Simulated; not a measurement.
P₂, charge +1, doublet, at a GFN2-xTB geometry (a state made from the parent by changing its charge; the spin is typed, not shown lowest).

Here is a job for the program.
Input:
```yaml
crystal:
  periodic: [false, false, false]
  atoms:
    - {symbol: P, position_ang: [-0.00000000, -0.00000000, -0.98489567]}
    - {symbol: P, position_ang: [0.00000000, 0.00000000, 0.98489567]}
basis:
  gaussian:
    orbitals: def2-SV_P_.json
total_charge: 1
magnetization: {spin_polarized: true, initial_magnetization: 1}
correlation: {method: ccsd_t, diis_vectors: 2}
```
The basis file holds def2-SV(P) in the JSON format of the Basis Set Exchange. The 10 core orbitals are not correlated. The correlation energies are counted from a nearly spin-pure Hartree–Fock determinant (S² = 0.756), which is a saddle point above the lowest, spin-contaminated solution found (S² = 1.156).

Problem. What does this run give for the MP2 correlation energy, number of basis functions, coupled-cluster correlation energy (without the perturbative part)?

Solution. 
* **MP2 correlation energy**: -0.1862 Eh
* **number of basis functions**: 36
* **coupled-cluster correlation energy (without the perturbative part)**: -0.2152 Eh
